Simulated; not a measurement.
Reactions of CH5NSSn, SMILES `C[S][Sn][NH2]`.

Isolated molecules relaxed with PBE0-D4/def2-TZVP; ΔE leaves out vibrations. CCSD(T)/CBS is the MP2 limit (def2-TZVPP, def2-QZVPP) plus CCSD(T) − MP2 in def2-TZVPP, frozen cores. This one scheme is used for every species, atoms too. Functionals use def2-TZVPP. No spin–orbit coupling; open shells (•) take unrestricted orbitals. Spin–orbit coupling would lower the free atoms: a little for C, S; strongly for Sn. def2 core potentials past Kr. Bonds to Br, Sn are less sure, by a few kJ/mol each and by 10 to 20 or more in all where they break to atoms, as the def2 sets lack core-valence functions. Scalar relativity is left out up to krypton. Each species was taken in one conformer, which may not be the lowest.

```csv
reaction,B2PLYP (kJ/mol),CCSD/CBS(def2) (kJ/mol),PBE-D4 (kJ/mol)
`C[S][Sn][NH2]` + `C[CH2][Sn][F]` → `C[CH](C)[Sn][F]` + `[NH2][Sn][SH]`,-17,-21,-15
`C[S][Sn][NH2]` → C• + 5 H• + N• + S• + Sn•,2950,2944,3062
`C[S][Sn][NH2]` + CH₃SH → `C[S][Sn][S]C` + NH₃,-44,-45,-56
`C[S][Sn][NH2]` + HBr → `[NH2][Sn][Br]` + CH₃SH,-65,-65,-56
`C[S][Sn][NH2]` → `[CH2]` (triplet) + `[NH2][Sn][SH]`,404,401,424
`C[S][Sn][NH2]` + silanol → `C[S][Sn][O][SiH3]` + NH₃,-52,-51,-50
`C[S][Sn][NH2]` + H₂S → `C[S][Sn][SH]` + NH₃,-69,-69,-76
`C[S][Sn][NH2]` + H₂O → `C[S][Sn][OH]` + NH₃,-30,-25,-30
`C[S][Sn][NH2]` + CH₃OH → `C[O][Sn][NH2]` + CH₃SH,25,27,33
`C[S][Sn][NH2]` + HCl → `[NH2][Sn][Cl]` + CH₃SH,-52,-50,-42
```

(1) Give the CCSD(T)/CBS values in the same order. (Best estimate.)

Largest T1 diagnostic: 0.017, for `C[O][Sn][NH2]`.

Answers

(1) The program gave: -20, 3002, -49, -60, 414, -52, -71, -25, 28, -45 kJ/mol.

Wall-clock times of runs on species here (2 to 12 atoms): PBE-D4/def2-TZVPP single point (20 runs), 0.2 to 6.5 s each on 2 to 4 threads, plus one NVIDIA H100 GPU for 2 of the runs; PBE0-D4/def2-TZVP vibrational analysis (18 runs), 0.8 s to 3.4 min each on 2 to 4 threads, plus one NVIDIA H100 GPU for one of the runs. They ran on various AMD EPYC, Arm Neoverse and Intel Xeon processors (where recorded). Some hosts and some GPUs were shared, and the program was a development build.
